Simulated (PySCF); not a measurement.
Trends in electronic spectra. Method: TDDFT wB97X-D/def2-SVPD, vertical, gas phase, core orbitals frozen in the response in PySCF. Geometries: GFN2-xTB; one conformer of each isolated species. Triplets are in the Tamm–Dancoff approximation. 'Strongest' means the level of largest summed f among the lowest 8 singlets; it needn't be the same kind of state in each.

**Question.** Rank by computed lowest singlet excitation energy, lowest first.
A. `COC(=O)OC1=CC1`
B. `C#C/C=C/S[Si@H](Cl)C#C`
C. `CO[SiH2][SiH]1COC1`
D. `[SiH3]OC[SiH]1COC1`

**Answer.** B (4.91 eV), C (5.63 eV), A (6.26 eV), D (6.63 eV).

| SMILES | S1 (eV) | f (strongest) | T1 (eV) | first f ≥ 0.01 (nm) | LUMO (eV) | S1 mainly |
| --- | --- | --- | --- | --- | --- | --- |
| C#C/C=C/S[Si@H](Cl)C#C | 4.91 | 0.38 | 3.19 | 252 | 0.46 | H→L (84%) |
| CO[SiH2][SiH]1COC1 | 5.63 | 0.15 | 5.25 | 219 | 0.92 | H→L (85%) |
| COC(=O)OC1=CC1 | 6.26 | 0.16 | 4.33 | 198 | 1.78 | H→L (94%) |
| [SiH3]OC[SiH]1COC1 | 6.63 | 0.16 | 6.45 | 170 | 1.50 | H→L+1 (41%) |

H and L stand for HOMO and LUMO.

Mean S1 by what the SMILES shows (count): single bonds only 6.13 eV (2); a double or triple bond but no aromatic ring 5.59 eV (2).

- `C#C/C=C/S[Si@H](Cl)C#C`: Löwdin shares by element: HOMO carbon 47% or more, sulfur 32% (atoms not listed hold the other 21%); LUMO carbon 48% or more, silicon 10% (atoms not listed hold the other 43%).
- `CO[SiH2][SiH]1COC1`: Löwdin shares by element: HOMO oxygen 50% or more, carbon 20% or more, silicon 6% or more (atoms not listed hold the other 24%); LUMO silicon 57%, hydrogen 15% or more (atoms not listed hold the other 28%).
- `COC(=O)OC1=CC1`: Löwdin shares by element: HOMO carbon 71% or more, oxygen 11% or more (atoms not listed hold the other 18%); LUMO carbon 59% or more, oxygen 15% or more (atoms not listed hold the other 26%).
- `[SiH3]OC[SiH]1COC1`: Löwdin shares by element: HOMO oxygen 59% or more, carbon 20% or more, hydrogen 5% or more (atoms not listed hold the other 16%); LUMO silicon 38%, carbon 9% or more, oxygen 9% or more (atoms not listed hold the other 44%).

Without π bonds the low states are Rydberg-like; a valence basis with one diffuse set may place them up to an eV too high.

Timing: 4 timed runs behind this (TDDFT wB97X-D/def2-SVPD; inputs of 14 to 17 atoms) took 35 s to 2.4 min of wall time each, on one thread of various AMD EPYC, Arm Neoverse and Intel Xeon processors (where recorded). Some hosts were shared with other jobs.
